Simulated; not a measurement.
Results of a calculation; reference values are marked as such.
The fermium ion Fm+, configuration [Rn] 5f12 7s1 (the NIST ground configuration).

Level of theory: scalar-relativistic Kohn-Sham, PBE, spin-polarised, spherical densities, point nucleus; open shells are filled with parallel spins first (spin-orbit coupling, left out, can overturn this in heavy ions) (a radial shooting solver on a logarithmic mesh with Libxc functionals).

Energy parts (eV):
part                       energy
total                  -945144.88
kinetic                1161648.88
electron-nucleus      -2438557.05
Hartree                 346751.80
exchange-correlation    -14988.51

Orbitals (lengths in bohr, moments of r in powers of bohr; r(max) is where P^2 peaks):
| orbital | occ. | eigenvalue (eV) | r(max) |
|---|---|---|---|
| 1s up | 1 | -143000.7 | 0.006887 |
| 1s down | 1 | -143000.7 | 0.006887 |
| 2s up | 1 | -27635.50 | 0.04214 |
| 2s down | 1 | -27635.49 | 0.04214 |
| 2p up | 3 | -22150.37 | 0.03708 |
| 2p down | 3 | -22150.36 | 0.03708 |
| 3s up | 1 | -7161.451 | 0.1201 |
| 3s down | 1 | -7161.171 | 0.1201 |
| 3p up | 3 | -5669.728 | 0.1253 |
| 3p down | 3 | -5669.428 | 0.1253 |
| 3d up | 5 | -4552.770 | 0.1029 |
| 3d down | 5 | -4552.532 | 0.1029 |
| 4s up | 1 | -1913.846 | 0.2665 |
| 4s down | 1 | -1913.664 | 0.2665 |
| 4p up | 3 | -1429.104 | 0.2895 |
| 4p down | 3 | -1428.954 | 0.2895 |
| 4d up | 5 | -1003.540 | 0.2919 |
| 4d down | 5 | -1003.370 | 0.2919 |
| 4f up | 7 | -573.1876 | 0.2496 |
| 4f down | 7 | -572.9179 | 0.2497 |
| 5s up | 1 | -444.3802 | 0.5424 |
| 5s down | 1 | -443.5549 | 0.5422 |
| 5p up | 3 | -289.3497 | 0.6085 |
| 5p down | 3 | -288.2964 | 0.6082 |
| 5d up | 5 | -143.8329 | 0.6783 |
| 5d down | 5 | -142.6143 | 0.6778 |
| 5f up | 7 | -12.3232 | 0.8250 |
| 5f down | 5 | -11.1237 | 0.8246 |
| 6s up | 1 | -67.4122 | 1.138 |
| 6s down | 1 | -66.3246 | 1.139 |
| 6p up | 3 | -32.1253 | 1.395 |
| 6p down | 3 | -31.2517 | 1.398 |
| 7s up | 1 | -9.9373 | 3.008 |
| 7s down | 0 | -9.0009 | 3.013 |

The highest occupied level is 7s up at -9.937 eV. Summed over all electrons, <r^2> = 66.80 bohr^2, which gives a Langevin (diamagnetic) susceptibility term of -52.9 x 10^-6 cm^3/mol. The density falls to 0.001 e/bohr^3 at r = 4.33 bohr.

Timing: the run behind this took 0.54 s (wall time) on one thread (processor not recorded).
